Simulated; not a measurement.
Calculated with an electronic-structure code (gas phase, PBE0-D4/def2-TZVP geometries, no zero-point term in ΔE). CBS: MP2 limit from def2 TZ/QZ plus the TZ coupled-cluster correction, frozen cores. Functionals use def2-TZVPP. B3LYP here is the variant with VWN-RPA as its local correlation; programs differ in this. For Ga outer-core shells are correlated without core-valence functions, which leaves a few kJ/mol of doubt a bond. Scalar relativity is left out up to krypton. One conformer a species, not always the lowest.

`[SiH3][S][GaH][SiH3]` + `O[Si]1(Cl)CO1` → `[SiH3]O[Si]1(Cl)CO1` + `[SiH3][GaH][SH]`  (ligand exchange at the Si–S bond)

CCSD(T)/CBS gives -10.0 kcal/mol.

Question: Another level gave -7.1 kcal/mol. Which?
A. B3LYP-D4/def2-TZVPP
B. PBE/def2-TZVPP
C. MP2/def2-TZVPP
D. HF/def2-TZVPP

Answer: B. PBE -7.1, MP2/def2-TZVPP -9.7, B3LYP-D4 -11.3, HF/def2-TZVPP -15.1 kcal/mol.

Largest T1 diagnostic among the species: 0.014.

In def2-TZVPP, CCSD(T) changes the Hartree–Fock value by +4.6 kcal/mol (the triples alone add +0.9 kcal/mol) and MP2 changes it by +5.5 kcal/mol. From PBE to PBE0 (25 % exact exchange), in def2-TZVPP and without D4, ΔE moves by −0.9 kcal/mol.

CCSD(T)/CBS has its own doubt, a few kJ/mol and more with outer-core shells, so smaller differences from it don't rank the levels.

Wall-clock times of runs on species here (8 to 11 atoms): PBE0-D4/def2-TZVPP single point (4 runs), 3.4 to 4.4 s each; PBE0-D4/def2-TZVP vibrational analysis (3 runs), 2.3 to 2.5 min each. They ran on 2 to 4 threads of Arm Neoverse V2 or Intel Xeon Platinum 8259CL. The hosts were shared, and the program was a development build.
